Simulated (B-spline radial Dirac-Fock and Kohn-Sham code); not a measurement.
## Electron momentum distribution of Rn⁵⁴⁺: Compton profiles

System: the Rn⁵⁴⁺ ion, [Ar] 3d10 4s2 4p2.

Input file task.json (cfg lists n, l and occupation; rrms is the nuclear radius in fm):

```json
{"items": [{
  "Z": 86,
  "q": 54,
  "cfg": [[1, 0, 2], [2, 0, 2], [2, 1, 6], [3, 0, 2], [3, 1, 6], [3, 2, 10], [4, 0, 2], [4, 1, 2]],
  "A": 222,
  "rrms": 5.6915,
  "do": ["scatter"],
  "s": [0.0, 0.08, 0.11, 0.13, 0.16, 0.2, 0.25, 0.31, 0.38, 0.48, 0.59, 0.73, 0.91, 1.13, 1.4, 1.73, 2.15, 2.67, 3.31, 4.11, 5.09, 6.32, 7.83],
  "pz": [0, 0.1, 0.14, 0.19, 0.27, 0.38, 0.53, 0.74, 1.0, 1.4, 2.0, 2.8, 3.9, 5.5, 7.7, 11.0, 15.0, 21.0, 29.0, 41.0, 57.0],
  "hv_scatter": [2000, 5000, 20000, 30000, 50000, 100000, 200000, 500000]
}]}
```

Launch: `python xray_run.py task.json out`

Calculated with an atomic code on a B-spline grid, using the impulse approximation on Dirac-Fock orbitals of the configuration average with a finite nucleus. pz is in atomic units of momentum; subshell profiles are per electron, for a selection of subshells; open shells are spread over both j values by their weights.

```csv
pz,J total,J 3s1/2,J 3d3/2,J 4p3/2
0,1.140,0.0623,0.0257,0.0713
0.38,1.138,0.0622,0.0257,0.0713
0.53,1.135,0.0620,0.0257,0.0713
0.74,1.131,0.0617,0.0257,0.0712
1,1.124,0.0612,0.0257,0.0712
1.4,1.109,0.0601,0.0257,0.0709
2,1.078,0.0578,0.0257,0.0699
2.8,1.026,0.0537,0.0257,0.0666
3.9,0.9444,0.0467,0.0257,0.0576
5.5,0.8281,0.0353,0.0256,0.0381
7.7,0.7006,0.0211,0.0251,0.0156
11,0.5482,0.00862,0.0227,0.00766
15,0.3812,0.00514,0.0174,0.00620
21,0.2145,0.00467,0.00898,0.00149
29,0.1086,0.00212,0.00295,0.000561
41,0.04591,0.000331,0.000521,0.000408
57,0.01880,0.000161,6.54e-05,0.000132
```

J(0) = 1.140. The 4s1/2 subshell gives the largest part, 19 %.

Mean momentum ⟨p⟩ by subshell (a.u.): 1s1/2 98.3, 2s1/2 35.1, 2p1/2 45.8, 2p3/2 38.3, 3s1/2 18.0, 3p1/2 21.4, 3p3/2 19.2, 3d3/2 22.9, 3d5/2 22.2, 4s1/2 11.2, 4p1/2 12.6, 4p3/2 11.8.
